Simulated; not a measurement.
`BC(F)OC` and `COC(F)C(F)F` differ in one atom or group.

PBE0-D4/def2-TZVP geometries, multiplicity 1. Each molecule was computed in one conformer, which needn't be the lowest.

```
                                          property  `BC(F)OC`
           HOMO–LUMO gap (ωB97M-V/def2-TZVPP) / eV      11.07
size of the dipole moment (ωB97M-V/def2-TZVPP) / D       1.85
               HOMO–LUMO gap (PBE/def2-TZVPP) / eV       3.99
               HOMO energy (B3LYP/def2-TZVPP) / eV      -8.32
    size of the dipole moment (PBE/def2-TZVPP) / D       1.78
                 HOMO energy (PBE/def2-TZVPP) / eV      -6.96
```

(1) Give the same properties after the change, and the shifts. (An estimate is asked.)

Answers

(1) Computed: 
```json
{"property": "HOMO–LUMO gap (ωB97M-V/def2-TZVPP) / eV", "`COC(F)C(F)F`": "14.03", "shift": "2.96"}
{"property": "size of the dipole moment (ωB97M-V/def2-TZVPP) / D", "`COC(F)C(F)F`": "3.40", "shift": "1.55"}
{"property": "HOMO–LUMO gap (PBE/def2-TZVPP) / eV", "`COC(F)C(F)F`": "7.55", "shift": "3.56"}
{"property": "HOMO energy (B3LYP/def2-TZVPP) / eV", "`COC(F)C(F)F`": "-8.63", "shift": "-0.31"}
{"property": "size of the dipole moment (PBE/def2-TZVPP) / D", "`COC(F)C(F)F`": "3.18", "shift": "1.40"}
{"property": "HOMO energy (PBE/def2-TZVPP) / eV", "`COC(F)C(F)F`": "-7.19", "shift": "-0.23"}
```

With PBE0 the HOMO falls by 0.30 eV and the LUMO rises by 3.12 eV, so the gap widens by about 3.42 eV. PBE moves the HOMO by -0.23 eV and ωB97M-V by -0.30 eV. The zero-point energy changes by 10.0 kJ/mol with +3 modes. Dipoles are sizes alone; their direction can turn.

Positive LUMOs are unbound, so they and the gaps depend on the basis.

B3LYP here is the variant with VWN-RPA as its local correlation; programs differ in this.

Wall times of runs on species here (11 to 12 atoms): PBE0-D4/def2-TZVPP single point (2 runs), 1.5 to 2.2 s each; B97M-V/def2-TZVPP single point (2 runs), 3.8 to 6.5 s each; wB97M-V/def2-TZVPP single point (2 runs), 4.9 to 7.5 s each; PBE0-D4/def2-TZVP relaxation (2 runs), 22 to 32 s each; PBE0-D4/def2-TZVP vibrational analysis (2 runs), 84 s to 2.2 min each. They ran on 4 to 8 threads of Arm Neoverse V2 or Intel Xeon Platinum 8581C. The hosts were shared with other jobs. The program was a development build.
